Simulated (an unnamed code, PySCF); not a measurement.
System: SOF₂, net charge 0, triplet state. 
Geometry from a B3LYP-D3(BJ)/def2-TZVP (unnamed code) optimisation:
```xyz
4

O      1.4491     0.0387    -0.1425
S      0.0020     0.0001    -0.0002
F     -0.7002     1.5510    -0.0644
F     -0.5914    -1.5854     0.1914
```
Charge 0, spin multiplicity 3.

Dipole moments at this geometry, in debye (magnitudes).

```csv
level,program,dipole (D)
HF/def2-TZVPD,PySCF,1.10
PBE/def2-TZVPD,PySCF,0.67
BLYP/def2-TZVPD,unnamed code,0.69
revPBE/def2-TZVPD,unnamed code,___
BP86/def2-TZVPD,PySCF,0.68
TPSS/def2-TZVPD,PySCF,0.67
PBE0/def2-TZVPD,unnamed code,0.75
M06-2X/def2-TZVPD,PySCF,0.78
MN15/def2-TZVPD,PySCF,0.74
CAM-B3LYP/def2-TZVPD,unnamed code,0.80
LC-wPBE/def2-TZVPD,unnamed code,0.81
wB97X-V/def2-TZVPD,unnamed code,0.78
CCSD(T)/aug-cc-pV(D+d)Z,unnamed code,___
```

### Question
Fill in the missing entries.

### Answer

- revPBE/def2-TZVPD, dipole (D): 0.67
- CCSD(T)/aug-cc-pV(D+d)Z, dipole (D): 0.72
